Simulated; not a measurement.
Task: The mean radii <r> (bohr) of the occupied orbitals of an atom or ion are listed with their occupations. Method: Dirac Kohn-Sham, revPBE, spin-unpolarised, spherical densities, finite nucleus; Fermi nuclear charge, rms radius of each element as measured or else 0.836 A^(1/3) + 0.57 fm; computed with a radial shooting solver on a logarithmic mesh with Libxc functionals.

| orbital | occ. | <r> |
|---|---|---|
| 1s1/2 | 2 | 0.009825 |
| 2s1/2 | 2 | 0.04027 |
| 2p1/2 | 2 | 0.03121 |
| 2p3/2 | 4 | 0.04461 |
| 3s1/2 | 2 | 0.1068 |
| 3p1/2 | 2 | 0.09862 |
| 3p3/2 | 4 | 0.1225 |
| 3d3/2 | 4 | 0.1044 |
| 3d5/2 | 6 | 0.1109 |
| 4s1/2 | 2 | 0.2292 |
| 4p1/2 | 2 | 0.2246 |
| 4p3/2 | 4 | 0.2681 |
| 4d3/2 | 4 | 0.2595 |
| 4d5/2 | 6 | 0.2710 |
| 4f5/2 | 6 | 0.2503 |
| 4f7/2 | 8 | 0.2557 |
| 5s1/2 | 2 | 0.4540 |
| 5p1/2 | 2 | 0.4610 |
| 5p3/2 | 4 | 0.5466 |
| 5d3/2 | 4 | 0.5783 |
| 5d5/2 | 6 | 0.6039 |
| 6s1/2 | 2 | 0.9312 |
| 6p1/2 | 2 | 0.9944 |
| 5f5/2 | 6 | 0.7031 |
| 5f7/2 | 8 | 0.7201 |
| 6p3/2 | 4 | 1.230 |
| 6d3/2 | 4 | 1.600 |
| 6d5/2 | 6 | 1.714 |
| 6f5/2 | 2 | 10.43 |

Name the element and its charge. Open shells, if any, fill j = l - 1/2 first.

Result: Z = 112, copernicium, charge 0: Cn in [Rn] 5f14 6d10 6f2. The 1s radius gives Z: for a bare nucleus <r> = (2 gamma + 1)/(2Z) with gamma = sqrt(1 - (Z/c)^2), 0.009609 bohr for Z = 112, and screening makes it slightly larger (0.009825 here). The occupations add up to 112, and the charge is Z minus that.

Timing: the calculation behind this took 0.32 s on one thread (processor not recorded).
